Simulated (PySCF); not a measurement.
Al(H)2(Me)(AsH3) (CH₈AlAs), SMILES [AsH3].[AlH2][CH3] (of its parts, which are bonded in the computed structure), neutral, multiplicity 1.

The structure is a stationary point at ωB97X-D3(BJ)/def2-SVP. The structure was generated by enumeration; whether it is a known compound was not checked.

Two levels are set side by side: PBE/def2-TZVP (PySCF) and HF/def2-TZVP (PySCF). Same geometry, gas phase. Differences are taken from unrounded values.

```
quantity                       PBE
---------------------------  -----
orbital gap (eV)              5.16
highest occupied level (eV)  -6.26
lowest empty level (eV)      -1.09
dipole moment (D)             3.58
mean polarisability (bohr³)   79.5
```

Task: These are the PBE values. What does HF give? (The exact figures need the calculation; the answer reports its results.)

Result: 
| quantity | HF | PBE minus HF |
|---|---|---|
| orbital gap (eV) | 13.19 | -8.03 |
| highest occupied level (eV) | -10.53 | 4.27 |
| lowest empty level (eV) | 2.66 | -3.75 |
| dipole moment (D) | 3.93 | -0.34 |
| mean polarisability (bohr³) | 70.3 | 9.2 |

Without exact exchange PBE keeps part of each electron's self-repulsion, which lifts occupied levels and narrows the gap. Loosely held outer electrons make PBE densities more polarisable. Differences between two approximate levels are no errors against the true value.

Rough cost on one machine, each run with all the roots and properties that it gave: HF against PBE about 1/4.
